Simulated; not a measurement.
A set of 12 reactions (hydrogenolysis), with CCSD(T)/CBS values in kJ/mol:

```
                                                reaction     ΔE
                   `CCC(Cl)CCl` + H₂ → `CC(Cl)CCl` + CH₄  -66.2
       `N/C=[CH]/[AlH][F]` + H₂ → `C=[CH][AlH][F]` + NH₃  -44.0
  `[CH3][Al]([SiH3])[Cl]` + H₂ → `[SiH3][AlH][Cl]` + CH₄  -18.4
      `C[O][GeH]([OH])[F]` + H₂ → `C[O][GeH2][OH]` + H–F   65.4
           `BC[O][AlH][Cl]` + H₂ → `C[O][AlH][Cl]` + BH₃  -13.5
`O[Si](O)(O)[O][AlH2]` + H₂ → `O[SiH](O)[O][AlH2]` + H₂O   98.2
              `N[SiH](N)[GeH3]` + H₂ → `N[SiH2]N` + GeH₄   -8.9
     `C=C[CH2][InH][Cl]` + H₂ → `[CH3][InH][Cl]` + `C=C`  -47.5
                         `C#CCOCF` + H₂ → `C#CCOC` + H–F  -65.1
  `O=C[SiH](Cl)O[SiH3]` + H₂ → `O=C[SiH2]Cl` + `O[SiH3]`  109.7
            `[F][GaH][SiH3]` + H₂ → `[SiH3][GaH2]` + H–F   81.8
                             `CC(N)N` + H₂ → `NCN` + CH₄  -51.8
```

Computed with an electronic-structure code on PBE0-D4/def2-TZVP structures; ΔE is electronic, products minus reactants. CCSD(T)/CBS is the MP2 limit (def2-TZVPP, def2-QZVPP) plus CCSD(T) − MP2 in def2-TZVPP, frozen cores. This one scheme is used for every species. Functionals use def2-TZVPP. B3LYP here is the variant with VWN-RPA as its local correlation; programs differ in this. Elements past krypton have def2 core potentials. For Ga, Ge, In outer-core shells are correlated without core-valence functions, which leaves a few kJ/mol of doubt a bond. Scalar relativity is left out up to krypton. Each species was taken in one conformer, which may not be the lowest.

(1) Give the mean, mean absolute and largest difference (level minus CCSD(T)/CBS, kJ/mol) for: PBE-D4, r2SCAN-D4, PBE0-D4, ωB97X-V, r2SCAN, PBE0, B3LYP, HF/def2-TZVPP, CCSD(T)/def2-TZVPP, HF/def2-QZVPP, MP2/def2-QZVPP, SCS-MP2/def2-QZVPP, HF/CBS(def2), MP2/CBS(def2). (An estimate is asked.)

The largest T1 diagnostic in the set is 0.014, for `[F][GaH][SiH3]` (customary mark 0.02).

CCSD(T)/CBS is a level of theory with its own doubt, and the functionals carry their triple-zeta basis error, so these figures describe this set and don't rank the functionals.

Answers

(1) Computed: 
| level | mean | mean absolute | largest |
| --- | --- | --- | --- |
| PBE-D4 | 4.9 | 8.1 | 24.4 |
| r2SCAN-D4 | 7.0 | 7.9 | 22.7 |
| PBE0-D4 | 0.8 | 5.0 | 17.3 |
| ωB97X-V | 1.4 | 5.1 | 13.9 |
| r2SCAN | 5.6 | 7.4 | 21.5 |
| PBE0 | -3.7 | 6.9 | -18.2 |
| B3LYP | -5.5 | 9.8 | -16.1 |
| HF/def2-TZVPP | -15.4 | 16.3 | -35.4 |
| CCSD(T)/def2-TZVPP | -0.7 | 2.1 | -4.2 |
| HF/def2-QZVPP | -15.2 | 16.2 | -36.6 |
| MP2/def2-QZVPP | 3.8 | 4.2 | 7.3 |
| SCS-MP2/def2-QZVPP | -0.2 | 2.9 | -7.6 |
| HF/CBS(def2) | -15.2 | 16.2 | -36.7 |
| MP2/CBS(def2) | 4.0 | 4.7 | 8.5 |

Wall-clock times of runs on species here (2 to 14 atoms): PBE-D4/def2-TZVPP single point (33 runs), 0.1 to 40 s each on 2 to 4 threads, plus one NVIDIA H100 GPU for one of the runs; CCSD(T)/def2-QZVPP single point (9 runs), 0.15 to 33 s each on 2 threads, plus one NVIDIA H100 GPU for 2 of the runs; MP2/def2-QZVPP single point (24 runs), 4.3 to 64 s each on 2 to 4 threads, plus one NVIDIA H100 GPU for 2 of the runs; PBE0-D4/def2-TZVP vibrational analysis (27 runs), 0.15 s to 6 min each on 2 to 4 threads. They ran on various AMD EPYC, Arm Neoverse and Intel Xeon processors (where recorded). Some hosts and some GPUs were shared with other jobs. The program was a development build.
